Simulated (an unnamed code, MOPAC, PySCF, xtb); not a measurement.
Pair of molecules: C2H2 (SMILES C#C) (first 4 atoms) with H4OSi (SMILES O[SiH3]); geometry from B3LYP-D3(BJ)/def2-TZVP, rigid monomers moved along the line of their centres of mass till C1···H7 is 2.17 Å.
(charge 0, multiplicity 1):
| atom | x (Å) | y (Å) | z (Å) |
|---|---|---|---|
| C | 0.1352 | 0.8027 | 0.5367 |
| C | 0.2253 | -0.3889 | 0.4559 |
| H | 0.0585 | 1.8612 | 0.6060 |
| H | 0.3089 | -1.4465 | 0.3811 |
| O | -1.0606 | -0.0659 | 3.2305 |
| Si | 0.2309 | -0.0125 | 4.2537 |
| H | -0.8711 | 0.0062 | 2.2870 |
| H | 1.1861 | -1.1208 | 3.9982 |
| H | -0.3169 | -0.1374 | 5.6198 |
| H | 0.9794 | 1.2649 | 4.1335 |

Counterpoise-corrected where a basis set is named; no monomer relaxation.

Cores are frozen in the correlated methods. CBS: X⁻³ extrapolation of the correlation energy, Hartree–Fock from the larger set. The state reached by PM6 isn't checked.

Codes used: unnamed code (Gaussian basis) for Hartree–Fock, density functionals and correlated methods; MOPAC for PM6 (differences of heats of formation); PySCF for the dispersion terms; xtb for the GFN methods. Values without a source in brackets are computed.

| level | interaction energy (kcal/mol) |
|---|---|
| PM6 | 0.24 |
| GFN1-xTB | -1.90 |
| HF/aug-cc-pV(T+d)Z | 0.75 |
| r2SCAN-D3(BJ)/def2-TZVPPD | -3.53 |
| r2SCAN-D4/def2-TZVPPD | -3.45 |
| B3LYP-D3(BJ)/def2-TZVPPD | -3.37 |
| SCS-MP2/aug-cc-pV(D+d)Z | -1.19 |
| SCS-MP2/aug-cc-pV(T+d)Z | -1.94 |
| MP2/CBS(aug-cc-pV(D+d)Z, aug-cc-pV(T+d)Z) + ΔCCSD(T)/aug-cc-pV(D+d)Z | … |

Q: Fill in the missing entries.

A: 
- MP2/CBS(aug-cc-pV(D+d)Z, aug-cc-pV(T+d)Z) + ΔCCSD(T)/aug-cc-pV(D+d)Z, interaction energy (kcal/mol): -2.83

The unnamed code is an electronic-structure program.
